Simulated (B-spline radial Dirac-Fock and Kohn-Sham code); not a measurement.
# Elastic scattering of 2.58 keV electrons by atomic livermorium

These are calculated numbers from a radial finite-basis atomic code; the model is relativistic (Dirac) partial waves in the static field of the Dirac-Fock atom with Furness-McCarthy exchange, without polarisation or absorption potentials.

```
θ (°)  dσ/dΩ (Å²/sr)  Sherman function
    5           21.0             0.000
   10           3.27            -0.002
   15           1.01            -0.013
   20          0.470            -0.016
   25          0.265             0.009
   30          0.170             0.054
   35          0.116             0.089
   40         0.0800             0.080
   45         0.0552             0.004
   50         0.0391            -0.133
   55         0.0306            -0.254
   60         0.0279            -0.248
   65         0.0285            -0.116
   70         0.0297             0.050
   75         0.0289             0.197
   80         0.0248             0.323
   85         0.0177             0.442
   90        0.00993             0.542
   95        0.00443             0.359
  100        0.00374            -0.633
  105        0.00870            -0.618
  110         0.0179            -0.377
  115         0.0279            -0.226
  120         0.0345            -0.129
  125         0.0347            -0.057
  130         0.0277             0.010
  135         0.0160             0.096
  140        0.00478             0.298
  145       0.000500             0.056
  150        0.00852            -0.256
  155         0.0312            -0.143
  160         0.0665            -0.092
  165          0.108            -0.060
  170          0.148            -0.037
  175          0.177            -0.017
```

The total elastic cross section is 2.48 Å², the first transport cross section 0.367 Å² and the second, weighted with (3/2) sin²θ, 0.384 Å². The mean deflection is ⟨1 − cos θ⟩ = 0.148, and 5.9 % of the collisions scatter beyond 90°.

On this grid of angles the cross section has minima near 60°, 100°, 145°.
